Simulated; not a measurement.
C3H7O, SMILES CC(C)=[OH+], charge +1.

The structure is a stationary point at B3LYP-D3(BJ)/def2-SVP. The isomer is the one that the SMILES or the coordinates give; other isomers of the formula were not compared.

Two levels are set side by side: PBE/def2-SVPD and PBE0/def2-SVPD. Energy differences of separate SCF runs at the same geometry; the states with an electron removed or added have multiplicity 2 and 2. Differences are taken from unrounded values.

```tsv
quantity	PBE0
vertical ionisation energy (eV)	18.94
vertical electron affinity (eV)	5.75
vertical singlet–triplet gap (eV)	5.84
```

Q: What does PBE give, and how far is it from PBE0? (The exact figures need the calculation; the answer reports its results.)

A: 
```json
[
 {"quantity": "vertical ionisation energy (eV)", "PBE": "18.44", "PBE minus PBE0": "-0.49"},
 {"quantity": "vertical electron affinity (eV)", "PBE": "5.62", "PBE minus PBE0": "-0.13"},
 {"quantity": "vertical singlet–triplet gap (eV)", "PBE": "5.62", "PBE minus PBE0": "-0.22"}
]
```
